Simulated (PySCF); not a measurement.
Isomers of C6H13BNP, from PBE0-D3(BJ)/def2-SVP geometry optimisation, gas phase (PySCF). One conformer each, no zero-point energy, no frequencies.

Question: Which isomer lies lowest at this level?
A. `[CH3:1][CH2:2][P@H+:3]([BH2-:4][C:5]#[N:6])[CH:7]1[CH2:8][CH2:9]1` with C1–C2–P3–B4 -179°, C2–P3–B4–C5 177°, C2–P3–C7–C8 -88°: A = 1822, B = 1002, C = 689.1 MHz, dipole 8.03 D
B. `[BH3-:1][P+:2]1([CH2:3][CH2:4][C:5]#[N:6])[CH2:7][CH2:8][CH2:9]1` with B1–P2–C3–C4 -52°, P2–C3–C4–C5 180°, B1–P2–C7–C8 -138°, P2–C7–C8–C9 17°, C7–C8–C9–P2 -17°, B1–P2–C9–C8 137°: A = 2415, B = 735.3, C = 646.3 MHz, dipole 5.26 D
C. `[CH3:1][C@@H:2]1[CH2:3][CH2:4][P@+:5]1([CH3:6])[BH2-:7][C:8]#[N:9]` with C4–P5–B7–C8 -38°, C1–C2–C3–C4 -101°, C2–C3–C4–P5 -16°, C3–C4–P5–C6 -91°, C1–C2–P5–C4 104°: A = 1725, B = 1192, C = 944.3 MHz, dipole 7.61 D
D. `[CH3:1][P+:2]([CH3:3])([BH2-:4][C:5]#[N:6])[CH:7]1[CH2:8][CH2:9]1` with C1–P2–B4–C5 56°, C1–P2–C7–C8 -45°: A = 1584, B = 1236, C = 889.2 MHz, dipole 7.59 D

Answer: C. That is `C[C@@H]1CC[P@+]1(C)[BH2-]C#N`, 4.6 kcal/mol below the next.

```csv
SMILES,mapped SMILES,E (Eh),relative (kcal/mol),relative (kJ/mol),dipole (D)
C[C@@H]1CC[P@+]1(C)[BH2-]C#N,[CH3:1][C@@H:2]1[CH2:3][CH2:4][P@+:5]1([CH3:6])[BH2-:7][C:8]#[N:9],-656.59181,0.0,0.0,7.61
C[P+](C)([BH2-]C#N)C1CC1,[CH3:1][P+:2]([CH3:3])([BH2-:4][C:5]#[N:6])[CH:7]1[CH2:8][CH2:9]1,-656.58443,4.6,19.4,7.59
CC[P@H+]([BH2-]C#N)C1CC1,[CH3:1][CH2:2][P@H+:3]([BH2-:4][C:5]#[N:6])[CH:7]1[CH2:8][CH2:9]1,-656.56860,14.6,60.9,8.03
[BH3-][P+]1(CCC#N)CCC1,[BH3-:1][P+:2]1([CH2:3][CH2:4][C:5]#[N:6])[CH2:7][CH2:8][CH2:9]1,-656.55415,23.6,98.9,5.26
```

Cost: 4 timed runs behind this (PBE0-D3(BJ)/def2-SVP geometry optimisation; inputs of 22 atoms) took 80 s to 3.9 min of wall time each, on one thread of various AMD EPYC and Arm Neoverse processors. The hosts were shared, so the times are rough.
